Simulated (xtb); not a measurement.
xtb input (GFN2-xTB):

```bash
xtb mol.xyz --gfn 2 --ohess tight --chrg 1 --uhf 0
```
mol.xyz:
```
5

Si     1.42488865    -0.86925089     0.25664313
Si    -0.64504869     0.15389548     0.10874030
H      2.29016391     0.17660346    -0.22761299
H     -1.44260520     1.38877077     0.01771423
H     -1.64256262    -0.85039498    -0.09739807
```

Output:

```
-----------------------------------------------------------
     |                   =====================                   |
     |                           x T B                           |
     |                   =====================                   |
     |                         S. Grimme                         |
     |          Mulliken Center for Theoretical Chemistry        |
     |                    University of Bonn                     |
      -----------------------------------------------------------

   xtb is free software: you can redistribute it and/or modify it under
   the terms of the GNU Lesser General Public License as published by
   the Free Software Foundation, either version 3 of the License, or
   (at your option) any later version.

   xtb is distributed in the hope that it will be useful,
   but WITHOUT ANY WARRANTY; without even the implied warranty of
   MERCHANTABILITY or FITNESS FOR A PARTICULAR PURPOSE.  See the
   GNU Lesser General Public License for more details.

   Cite this work as:
   * C. Bannwarth, E. Caldeweyher, S. Ehlert, A. Hansen, P. Pracht,
     J. Seibert, S. Spicher, S. Grimme, WIREs Comput. Mol. Sci., 2020, 11,
     e01493. DOI: 10.1002/wcms.1493

   for GFN2-xTB:
   * C. Bannwarth, S. Ehlert and S. Grimme., J. Chem. Theory Comput., 2019,
     15, 1652-1671. DOI: 10.1021/acs.jctc.8b01176
   for GFN1-xTB:
   * S. Grimme, C. Bannwarth, P. Shushkov, J. Chem. Theory Comput., 2017,
     13, 1989-2009. DOI: 10.1021/acs.jctc.7b00118
   for GFN0-xTB:
   * P. Pracht, E. Caldeweyher, S. Ehlert, S. Grimme, ChemRxiv, 2019, preprint.
     DOI: 10.26434/chemrxiv.8326202.v1
   for GFN-FF:
   * S. Spicher and S. Grimme, Angew. Chem. Int. Ed., 2020, 59, 15665-15673.
     DOI: 10.1002/anie.202004239

   for ALPB and GBSA implicit solvation:
   * S. Ehlert, M. Stahn, S. Spicher, S. Grimme, J. Chem. Theory Comput.,
     2021, 17, 4250-4261. DOI: 10.1021/acs.jctc.1c00471

   for ddCOSMO and CPCM-X implicit solvation:
   * M. Stahn, S. Ehlert, S. Grimme, J. Phys. Chem. A,
     2023, XX, XXXX-XXXX. DOI: 10.1021/acs.jpca.3c04382

   for DFT-D4:
   * E. Caldeweyher, C. Bannwarth and S. Grimme, J. Chem. Phys., 2017,
     147, 034112. DOI: 10.1063/1.4993215
   * E. Caldeweyher, S. Ehlert, A. Hansen, H. Neugebauer, S. Spicher,
     C. Bannwarth and S. Grimme, J. Chem. Phys., 2019, 150, 154122.
     DOI: 10.1063/1.5090222
   * E. Caldeweyher, J.-M. Mewes, S. Ehlert and S. Grimme, Phys. Chem. Chem. Phys.
     2020, 22, 8499-8512. DOI: 10.1039/D0CP00502A

   for sTDA-xTB:
   * S. Grimme and C. Bannwarth, J. Chem. Phys., 2016, 145, 054103.
     DOI: 10.1063/1.4959605

   in the mass-spec context:
   * V. Asgeirsson, C. Bauer and S. Grimme, Chem. Sci., 2017, 8, 4879.
[...]
                xx          xy          yy          xz          yz          zz
 q only:        3.973      -4.175      -0.762       0.969      -0.702      -3.211
  q+dip:        5.620      -4.375      -0.706       0.583      -1.531      -4.914
   full:        2.759      -2.634      -2.980       0.904       2.106       0.221

           -------------------------------------------------
          |                Geometry Summary                 |
           -------------------------------------------------

      molecular mass/u    :       59.1948197
   center of mass at/Å    :        0.3677337      -0.3207222       0.1412052
  moments of inertia/u·Å² :        0.4552217E+01   0.8561972E+02   0.9011826E+02
rotational constants/cm⁻¹ :        0.3703170E+01   0.1968896E+00   0.1870612E+00

 * 3 selected distances

     #   Z          #   Z                                           value/Å
     1  14 Si       2  14 Si                                      2.3084337 (max)
     2  14 Si       4   1 H                                       1.4826881
     2  14 Si       5   1 H                                       1.4715273 (min)

 * 2 distinct bonds (by element types)

   Z      Z             #   av. dist./Å        max./Å        min./Å
   1 H   14 Si          2     1.4771077     1.4826881     1.4715273
  14 Si  14 Si          1     2.3084337     2.3084337     2.3084337

           -------------------------------------------------
          |               Frequency Printout                |
           -------------------------------------------------
 projected vibrational frequencies (cm⁻¹)
eigval :       -0.00    -0.00    -0.00     0.00     0.00     0.00
eigval :      114.34   325.42   476.75   544.86   574.70   895.06
eigval :     2036.29  2124.83  2225.09
 reduced masses (amu)
   1:  4.29   2: 23.99   3: 26.47   4: 25.80   5: 23.66   6: 25.68   7:  1.73   8:  2.80
   9: 27.14  10:  3.94  11:  4.52  12:  1.93  13:  1.89  14:  1.99  15:  1.76
 IR intensities (km·mol⁻¹)
   1:  0.61   2: 14.39   3: 12.63   4: 10.83   5:  6.29   6:  8.18   7:  0.37   8: 28.96
   9:  2.14  10: 12.57  11:  8.34  12:327.90  13:164.77  14:180.94  15: 88.51
 Raman intensities (Ä⁴*amu⁻¹)
   1:  0.00   2:  0.00   3:  0.00   4:  0.00   5:  0.00   6:  0.00   7:  0.00   8:  0.00
   9:  0.00  10:  0.00  11:  0.00  12:  0.00  13:  0.00  14:  0.00  15:  0.00
 output can be read by thermo (or use thermo option).
 writing <g98.out> molden fake output.
 recommended (thermochemical) frequency scaling factor: 1.0
           -------------------------------------------------
          |             Thermodynamic Functions             |
           -------------------------------------------------

c1  symmetry found (for desy threshold:  0.10E+00) used in thermo

          ...................................................
          :                      SETUP                      :
          :.................................................:
          :  # frequencies                           9      :
          :  # imaginary freq.                       0      :
          :  linear?                             false      :
          :  only rotor calc.                    false      :
Note: The following floating-point exceptions are signalling: IEEE_UNDERFLOW_FLAG IEEE_DENORMAL
normal termination of xtb
          :  symmetry                               c1      :
          :  rotational number                       1      :
          :  scaling factor                  1.0000000      :
          :  rotor cutoff                   50.0000000 cm⁻¹ :
          :  imag. cutoff                  -20.0000000 cm⁻¹ :
          :.................................................:

    mode    ω/cm⁻¹     T·S(HO)/kcal·mol⁻¹    T·S(FR)/kcal·mol⁻¹   T·S(vib)
   ------------------------------------------------------------------------
       1    114.34    -0.95223 ( 96.47%)    -0.81077 (  3.53%)    -0.94724
   ------------------------------------------------------------------------

   temp. (K)  partition function   enthalpy   heat capacity  entropy
                                   cal/mol     cal/K/mol   cal/K/mol   J/K/mol
 298.15  VIB   3.86                 1105.839      7.597      6.374
         ROT  0.143E+05              888.752      2.981     21.997
         INT  0.552E+05             1994.592     10.578     28.372
         TR   0.441E+27             1481.254      4.968     38.138
         TOT                        3475.8456    15.5458    66.5094   278.2754

       T/K    H(0)-H(T)+PV         H(T)/Eh          T*S/Eh         G(T)/Eh
   ------------------------------------------------------------------------
    298.15    0.553911E-02    0.267656E-01    0.316008E-01   -0.483518E-02
   ------------------------------------------------------------------------

         :::::::::::::::::::::::::::::::::::::::::::::::::::::
         ::                  THERMODYNAMIC                  ::
         :::::::::::::::::::::::::::::::::::::::::::::::::::::
         :: total free energy          -4.513596070641 Eh   ::
         ::.................................................::
         :: total energy               -4.508760893318 Eh   ::
         :: zero point energy           0.021226476506 Eh   ::
         :: G(RRHO) w/o ZPVE           -0.026061653829 Eh   ::
         :: G(RRHO) contrib.           -0.004835177323 Eh   ::
         :::::::::::::::::::::::::::::::::::::::::::::::::::::

optimized geometry written to: xtbopt.xyz

           -------------------------------------------------
          | TOTAL ENERGY               -4.508760893318 Eh   |
          | TOTAL ENTHALPY             -4.481995304263 Eh   |
          | TOTAL FREE ENERGY          -4.513596070641 Eh   |
          | GRADIENT NORM               0.000402949401 Eh/α |
          | HOMO-LUMO GAP               1.628215760146 eV   |
           -------------------------------------------------

------------------------------------------------------------------------
------------------------------------------------------------------------
 total:
 SCF:
 ANC optimizer:
 analytical hessian:
```
